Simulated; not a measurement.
Species: Be I. Configuration: [He] 2s2 (the NIST ground configuration).

Method: Dirac Kohn-Sham, PBE, spin-unpolarised, spherical densities, point nucleus; computed with a radial shooting solver on a logarithmic mesh with Libxc functionals.

Energy parts (eV):
| part | energy |
|---|---|
| total | -398.181 |
| kinetic | 396.391 |
| electron-nucleus | -915.685 |
| Hartree | 195.122 |
| exchange-correlation | -74.009 |

Orbitals (lengths in bohr, moments of r in powers of bohr; <r^-3> diverges for s and p1/2; r(90%) holds 90 % of the orbital's charge):
orbital,occ.,eigenvalue (eV),r(90%),<r^-3>,small-component weight
1s1/2,2,-106.2120,0.759,-,1.79e-04
2s1/2,2,-5.6097,4.14,-,1.50e-05
2p1/2,0,-2.0188,5.48,-,9.61e-06
2p3/2,0,-2.0180,5.48,0.2768,9.61e-06

The highest occupied level is 2s1/2 at -5.610 eV. The density falls to 0.001 e/bohr^3 at r = 4.12 bohr. Summed over all electrons, <r^2> = 16.77 bohr^2, which gives a Langevin (diamagnetic) susceptibility term of -13.3 x 10^-6 cm^3/mol.

Cost: the run behind this took 0.06 s on one thread (processor not recorded).
